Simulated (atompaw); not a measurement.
Mo (Z = 42) PAW (atompaw): all-electron and pseudo phase curves

Mo, PAW, made with atompaw 4.2.0.5 (PBE, scalar-relativistic). Core [Ar] 3d10, reference 4s2 4p6 4d4 5s2 5p0. Waves: 4s (bound): rc 1.60 bohr; 5s (bound): rc 2.20 bohr; 4p (bound): rc 1.90 bohr; 5p (bound, empty): rc 2.05 bohr; 4d (bound): rc 2.20 bohr; 4d channel at 0.05 Ry: rc 2.20 bohr. Local part: bessel scheme, radius 1.45 bohr. Core correction: smooth core density matched at 1.25 bohr. Augmentation charge: gaussian compensation charge, radius 1.75 bohr; PAW radius 2.20 bohr; waves and projectors: custom polynom2 7 10 vanderbiltortho.

The phase is arctan(r·u′/u) with u = r·R(r), unwrapped; energies in Ry, scanned from -7 to 5 Ry. A pole is an energy at which the radial function vanishes at the test radius. The pseudo phase is shifted by a multiple of π to meet the all-electron one at the reference energy, and phase errors are pseudo minus all-electron; the curves can meet again beyond the range given. Levels narrower than the energy grid can be missing from the lists of poles.

```tsv
channel	radius (bohr)	reference energy (Ry)	poles, all-electron	poles, pseudo	unbroken range about the reference energy with phases within 0.05 rad	phase error 1 Ry above the reference energy (rad)
s	2.21	-0.36	-4.77	-4.77, 3.96	below 2.7	-0.024
p	2.21	-0.11	-2.69	-2.69	below 1.8	+0.004
d	2.21	-0.42	0.59	0.59	below 3.7	+0.000
```

Phases in the d channel:

| E (Ry) | all-electron | pseudo |
| --- | --- | --- |
| -7.00 | 1.394 | 1.395 |
| -6.52 | 1.387 | 1.388 |
| -6.04 | 1.379 | 1.380 |
| -5.56 | 1.370 | 1.371 |
| -5.08 | 1.360 | 1.360 |
| -4.60 | 1.347 | 1.348 |
| -4.12 | 1.332 | 1.332 |
| -3.64 | 1.312 | 1.313 |
| -3.16 | 1.287 | 1.288 |
| -2.68 | 1.252 | 1.253 |
| -2.20 | 1.200 | 1.200 |
| -1.72 | 1.107 | 1.107 |
| -1.24 | 0.896 | 0.896 |
| -0.76 | 0.139 | 0.139 |
| -0.28 | -1.087 | -1.087 |
| 0.20 | -1.450 | -1.450 |
| 0.68 | -1.590 | -1.589 |
| 1.16 | -1.673 | -1.672 |
| 1.64 | -1.739 | -1.738 |
| 2.12 | -1.805 | -1.803 |
| 2.60 | -1.883 | -1.878 |
| 3.08 | -1.995 | -1.982 |
| 3.56 | -2.184 | -2.150 |
| 4.04 | -2.570 | -2.466 |
| 4.52 | -3.300 | -3.075 |
| 5.00 | -3.942 | -3.755 |

Cost: the atompaw run behind this took 4.2 s on one thread (processor not recorded).
